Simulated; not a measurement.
Isolated molecules relaxed with PBE0-D4/def2-TZVP; ΔE leaves out vibrations. CBS: MP2 limit from def2 TZ/QZ plus the TZ coupled-cluster correction, frozen cores. Double bonds are as drawn, so ΔE can hold a change between cis and trans. Functionals use def2-TZVPP. B3LYP here is the variant with VWN-RPA as its local correlation; programs differ in this. For Br outer-core shells are correlated without core-valence functions, which leaves a few kJ/mol of doubt a bond. Scalar relativity is left out up to krypton.

`C/[C]([AlH2])=C\F` + `C/C(Br)=C\F` → `C/C(Br)=[CH]\[AlH2]` + `C/C(F)=C\F`  (formal exchange of groups at the Al–C bond)

```json
{"level": "B3LYP-D4", "ΔE (kJ/mol)": "-5.3", "difference from CCSD(T)/CBS": "-2.1"}
{"level": "ωB97M-V", "ΔE (kJ/mol)": "-2.6", "difference from CCSD(T)/CBS": "0.6"}
{"level": "r2SCAN", "ΔE (kJ/mol)": "-5.5", "difference from CCSD(T)/CBS": "-2.3"}
{"level": "B3LYP", "ΔE (kJ/mol)": "-4.7", "difference from CCSD(T)/CBS": "-1.5"}
{"level": "MP2/def2-TZVPP", "ΔE (kJ/mol)": "-1.9", "difference from CCSD(T)/CBS": "1.3"}
{"level": "SCS-MP2/def2-TZVPP", "ΔE (kJ/mol)": "-1.6", "difference from CCSD(T)/CBS": "1.6"}
{"level": "CCSD(T)/def2-TZVPP", "ΔE (kJ/mol)": "-2.4", "difference from CCSD(T)/CBS": "0.8"}
{"level": "MP2/def2-QZVPP", "ΔE (kJ/mol)": "-2.2", "difference from CCSD(T)/CBS": "1.0"}
{"level": "HF/CBS(def2)", "ΔE (kJ/mol)": "-3.4", "difference from CCSD(T)/CBS": "-0.2"}
{"level": "MP2/CBS(def2)", "ΔE (kJ/mol)": "-2.6", "difference from CCSD(T)/CBS": "0.6"}
{"level": "CCSD(T)/CBS", "ΔE (kJ/mol)": "-3.2", "difference from CCSD(T)/CBS": "0"}
```

Largest T1 diagnostic among the species: 0.012.

CCSD(T)/CBS has its own doubt, a few kJ/mol and more with outer-core shells, so smaller differences from it don't rank the levels.

Wall-clock times of runs on species here (9 to 11 atoms): PBE0-D4/def2-TZVPP single point (4 runs), 2.6 to 4.1 s each; B3LYP-D4/def2-TZVPP single point (4 runs), 3.6 to 7 s each; wB97M-V/def2-TZVPP single point (4 runs), 8 to 17 s each; MP2/def2-QZVPP single point (4 runs), 19 to 34 s each; PBE0-D4/def2-TZVP vibrational analysis (2 runs), 1.8 to 2.5 min each; CCSD(T)/def2-TZVPP single point (4 runs), 1.7 to 4.7 min each. They ran on 2 to 4 threads of Arm Neoverse V1 (where recorded). Some hosts were shared with other jobs. The program was a development build.
